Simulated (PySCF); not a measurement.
A calculated (TPSSh, PySCF 2.14, aug-cc-pwCVTZ-DK3 with one added diffuse shell each of s, d, f type, scalar relativity by spin-free X2C-1e) atom or ion has these occupied shells.

```
shell  electrons  orbital energy (eV)  rms radius, mean of both spins (bohr)
 1s α          1             -92965.0                                 0.0175
 1s β          1             -92965.0                                 0.0175
 2s α          1             -16809.0                                 0.0706
 2s β          1             -16809.0                                 0.0706
 2p α          3             -14425.7                                 0.0653
 2p β          3             -14425.7                                 0.0653
 3s α          1              -4104.9                                  0.180
 3s β          1              -4104.9                                  0.180
 3p α          3              -3420.5                                  0.183
 3p β          3              -3420.5                                  0.183
 3d α          5              -2705.3                                  0.168
 3d β          5              -2705.3                                  0.168
 4s α          1              -974.46                                  0.393
 4s β          1              -974.42                                  0.393
 4p α          3              -748.17                                  0.420
 4p β          3              -748.13                                  0.420
 4d α          5              -481.79                                  0.445
 4d β          5              -481.74                                  0.445
 4f α          7              -194.41                                  0.468
 4f β          7              -194.35                                  0.468
 5s α          1              -192.64                                  0.860
 5s β          1              -192.48                                  0.860
 5p α          3              -127.73                                  0.976
 5p β          3              -127.59                                  0.976
 5d α          5              -52.689                                   1.25
 5d β          5              -52.380                                   1.25
 6s α          1              -35.171                                   2.10
 6s β          1              -33.308                                   2.10
 6p α          2              -22.381                                   2.61
```

Problem. Name the element and its charge.

Solution. Po²⁺ (polonium, charge +2), in [Xe] 4f14 5d10 6s2 6p2, high-spin 3P determinant.
